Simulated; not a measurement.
Reactions of `CC(F)[BH][AlH2]`.

Calculated with an electronic-structure code (gas phase, PBE0-D4/def2-TZVP geometries, no zero-point term in ΔE). CBS: MP2 limit from def2 TZ/QZ plus the TZ coupled-cluster correction, frozen cores. This one scheme is used for every species. Double bonds are as drawn, so ΔE can hold a change between cis and trans. DFT in def2-TZVPP. Triplets are unrestricted, without spin–orbit coupling. For Se outer-core shells are correlated without core-valence functions, which leaves a few kJ/mol of doubt a bond. Scalar relativity is left out up to krypton. Each species was taken in one conformer, which may not be the lowest. Close contacts that the SMILES don't draw, and that count in the energies: Al···F 2.07 Å in `CC(F)[BH][AlH2]`; Al···F 2.14 Å in `FC[BH][AlH2]`.

```tsv
reaction	r2SCAN-D4 (kcal/mol)	MP2/CBS(def2) (kcal/mol)	PBE-D4 (kcal/mol)	B2PLYP (kcal/mol)
`CC(F)[BH][AlH2]` + H–F → `F[BH][AlH2]` + `CCF`	-24.6	-24.1	-24.9	-28.7
`CC(F)[BH][AlH2]` → `FC[BH][AlH2]` + `[CH2]` (triplet)	102.9	110.9	109.1	105.3
`CC(F)[BH][AlH2]` + H₂ → `FC[BH][AlH2]` + CH₄	-12.2	-11.7	-12.2	-14.1
`CC(F)[BH][AlH2]` + H–F → `[F][AlH2]` + `BC(C)F`	-44.3	-47.3	-41.2	-48.7
`CC(F)[BH][AlH2]` + CH₃NH₂ → `CN[BH][AlH2]` + `CCF`	-30.2	-32.3	-32.1	-33.3
`CC(F)[BH][AlH2]` → `C[BH][Al]([CH3])[F]`	-69.7	-75.6	-68.3	-72.5
`CC(F)[BH][AlH2]` + `C/N=C/[SeH]` → `C/N=C\[Se][AlH2]` + `BC(C)F`	-28.3	-32.9	-27.7	-29.8
`CC(F)[BH][AlH2]` → `C[BH][AlH2]` + `[CH]F`	100.6	100.9	97.7	93.2
`CC(F)[BH][AlH2]` + HCl → `[AlH2][BH]Cl` + `CCF`	-16.3	-18.5	-17.4	-19.3
`CC(F)[BH][AlH2]` + `C=C=C=N` → `C=C=C=[N][AlH2]` + `BC(C)F`	-27.3	-31.6	-25.3	-31.1
```

Problem. Give the CCSD(T)/CBS values in the same order. (Estimate.)

Solution. Computed: -24.7, 108.0, -12.2, -45.1, -31.6, -71.9, -30.1, 94.5, -17.7, -27.5 kcal/mol.

Largest T1 diagnostic: 0.018, for `[CH]F`.

Wall times of runs on species here (2 to 12 atoms): PBE-D4/def2-TZVPP single point (21 runs), 0.1 to 3.5 s each; PBE0-D4/def2-TZVPP single point (21 runs), 0.05 to 4.5 s each; r2SCAN-D4/def2-TZVPP single point (21 runs), 0.2 to 7.5 s each; PBE0-D4/def2-TZVP relaxation (21 runs), 0.15 s to 2.2 min each; CCSD(T)/def2-TZVPP single point (21 runs), 0.1 s to 8.4 min each; PBE0-D4/def2-TZVP vibrational analysis (19 runs), 0.15 s to 3.3 min each. They ran on 2 to 4 threads of various AMD EPYC and Arm Neoverse processors (where recorded). Some hosts were shared, and the program was a development build.
